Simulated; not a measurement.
Ideal-gas functions of CHCl$_{2}$GeNO, SMILES `O=C=[N][GeH]([Cl])[Cl]` at 600 K and 1 bar, from a frequency run at PBE0-D4/def2-TZVP.

Molar mass 186.54 g/mol, point group Cs (symmetry number 1), electronic degeneracy 1, moments of inertia 273.184, 413.049, 562.73 u Å². Harmonic wavenumbers (cm⁻¹, unscaled): 20, 70, 146, 197, 227, 427, 449, 528, 641, 692, 713, 728, 1456, 2242, 2370.

Use S(trans) = R[1.5 ln M + 2.5 ln T − 1.1517]; rotational temperatures θ = 24.2544 K / I; S(rot) = R[ln(√π/σ · √(T³/θAθBθC)) + 1.5]; for each mode x = 1.438777 ν̃/T, S = R[x/(eˣ − 1) − ln(1 − e⁻ˣ)] and H = RT x/(eˣ − 1); 1 cm⁻¹ = 0.0119627 kJ/mol; R = 8.31446 J/(mol·K).

Question: By hand: the entropy, in J/(mol·K).

Answer: Translation 188.6. Rotation: θ = 0.0888, 0.0587, 0.0431 K, giving 131.9. Vibration, mode by mode: 33.57, 23.16, 17.08, 14.63, 13.47, 8.47, 8.09, 6.89, 5.51, 5.00, 4.80, 4.66, 1.17, 0.25, 0.19, in all 146.9. Electronic 0.0. Sum 467.4 J/(mol·K).

Question: By hand: H − E and G − E in kJ/mol, counted from the electronic energy.

Answer: Zero-point energy ½ × 10906 × 0.0119627 = 65.2; thermal vibration 37.9; translation, rotation and pV give 4 RT = 20.0. H − E = 123.1 kJ/mol, and G − E = 123.1 − 600 × 467.4/1000 = -157.3 kJ/mol.

Vibration gives 31 % of the entropy, 73.8 J/(mol·K) of it from the modes under 150 cm⁻¹: soft modes count most, and the harmonic formula is weakest for them. The sum counts one conformer and one mirror image; others add a mixing term.

Wall-clock times of runs on this molecule (7 atoms): PBE0-D4/def2-TZVP relaxation, 35 s; PBE0-D4/def2-TZVP vibrational analysis, 2.1 min. They ran on 4 threads of AMD EPYC 7B13. The hosts were shared with other jobs. The program was a development build.
